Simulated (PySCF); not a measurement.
C₂H₁₀BN, triplet, at the geometry of the source list (a higher spin typed on purpose: for a closed-shell molecule this is an excited state), with bond 13-7 at 2.0 times its length; R2SCAN/6-31G (PySCF).

Here is a job for PySCF.
```python
from pyscf import gto, scf, dft

mol = gto.Mole()
mol.atom = '''
    B     1.254600    0.282200    0.816900
    H     1.849000   -0.723300    1.065500
    H     1.762900    0.917500   -0.054900
    H     1.034600    0.930100    1.796600
    C    -0.107100   -1.141100   -0.837500
    N    -0.217400   -0.189400    0.258000
    C    -1.038500    0.953500   -0.113200
    H    -1.089700   -1.478700   -1.181600
    H     0.417600   -0.663300   -1.663600
    H     0.478500   -1.999100   -0.515800
    H    -0.638800   -0.653200    1.058500
    H    -2.040800    0.648400   -0.429200
    H    -0.062500    2.010900   -1.748400
    H    -1.114400    1.634100    0.731300
'''
mol.basis = '6-31g'
mol.charge = 0
mol.spin = 2
mol.verbose = 4
mol.build()

mf = dft.UKS(mol)
mf.xc = 'r2scan'
mf.level_shift = 0.1
mf.max_cycle = 100
mf.kernel()
```

Write the output that PySCF gives for this input, abridged.


```
PySCF version 2.14.0

[INPUT] verbose = 4
[INPUT] num. atoms = 14
[INPUT] num. electrons = 34
[INPUT] charge = 0
[INPUT] spin (= nelec alpha-beta = 2S) = 2
[INPUT] symmetry False subgroup None
[INPUT] Mole.unit = angstrom
[INPUT] Symbol           X                Y                Z      unit          X                Y                Z       unit  Magmom
[...]
nuclear repulsion = 134.019320163457
number of shells = 40
number of NR pGTOs = 128
number of NR cGTOs = 56
basis = 6-31g
ecp = {}

******** <class 'pyscf.dft.uks.UKS'> ********
method = UKS
initial guess = minao
damping factor = 0
level_shift factor = 0.1
DIIS = <class 'pyscf.scf.diis.CDIIS'>
diis_start_cycle = 1
diis_space = 8
diis_damp = 0
SCF conv_tol = 1e-09
SCF conv_tol_grad = None
SCF max_cycles = 100
direct_scf = True
direct_scf_tol = 1e-13
number electrons alpha = 18  beta = 16
XC library pyscf.dft.libxc version 7.1.2
    S. Lehtola, C. Steigemann, M. J. T. Oliveira, and M. A. L. Marques,  SoftwareX 7, 1–5 (2018)
XC functionals = r2scan
    J. W. Furness, A. D. Kaplan, J. Ning, J. P. Perdew, and J. Sun,  J. Phys. Chem. Lett. 11, 8208–8215 (2020)
    J. W. Furness, A. D. Kaplan, J. Ning, J. P. Perdew, and J. Sun,  J. Phys. Chem. Lett. 11, 9248–9248 (2020)
    J. W. Furness, A. D. Kaplan, J. Ning, J. P. Perdew, and J. Sun,  J. Phys. Chem. Lett. 11, 8208–8215 (2020)
    J. W. Furness, A. D. Kaplan, J. Ning, J. P. Perdew, and J. Sun,  J. Phys. Chem. Lett. 11, 9248–9248 (2020)
radial grids:
    Treutler-Ahlrichs [JCP 102, 346 (1995); DOI:10.1063/1.469408] (M4) radial grids

becke partition: Becke, JCP 88, 2547 (1988); DOI:10.1063/1.454033
pruning grids: <function nwchem_prune>
grids dens level: 3
symmetrized grids: False
atomic radii adjust function: <function treutler_atomic_radii_adjust>
small_rho_cutoff = 0
Set gradient conv threshold to 3.16228e-05
tot grids = 154264
init E= -161.46957036707

cycle= 1 E= -161.418368383123  delta_E= 0.0512  |g|= 0.236  |ddm|= 2.16
cycle= 2 E= -161.445913502772  delta_E= -0.0275  |g|= 0.175  |ddm|= 0.564
cycle= 3 E= -161.462890169203  delta_E= -0.017  |g|= 0.04  |ddm|= 0.165
cycle= 4 E= -161.463764887078  delta_E= -0.000875  |g|= 0.015  |ddm|= 0.0599
cycle= 5 E= -161.46391824124  delta_E= -0.000153  |g|= 0.00337  |ddm|= 0.021
cycle= 6 E= -161.46393686933  delta_E= -1.86e-05  |g|= 0.00175  |ddm|= 0.00741
cycle= 7 E= -161.463941370146  delta_E= -4.5e-06  |g|= 0.000773  |ddm|= 0.00348
cycle= 8 E= -161.46394254106  delta_E= -1.17e-06  |g|= 0.000203  |ddm|= 0.00182
cycle= 9 E= -161.463942771794  delta_E= -2.31e-07  |g|= 0.000103  |ddm|= 0.00077
cycle= 10 E= -161.463942842696  delta_E= -7.09e-08  |g|= 5.79e-05  |ddm|= 0.000419
cycle= 11 E= -161.463942865257  delta_E= -2.26e-08  |g|= 3.66e-05  |ddm|= 0.000224
cycle= 12 E= -161.463942872733  delta_E= -7.48e-09  |g|= 1.67e-05  |ddm|= 0.000131
cycle= 13 E= -161.463942874903  delta_E= -2.17e-09  |g|= 9.96e-06  |ddm|= 7.14e-05
cycle= 14 E= -161.463942875521  delta_E= -6.18e-10  |g|= 6.33e-06  |ddm|= 3.71e-05
Extra cycle  E= -161.463942875731  delta_E= -2.1e-10  |g|= 7.93e-06  |ddm|= 3.85e-05
converged SCF energy = -161.463942875731  <S^2> = 2.0040358  2S+1 = 3.0026893
```
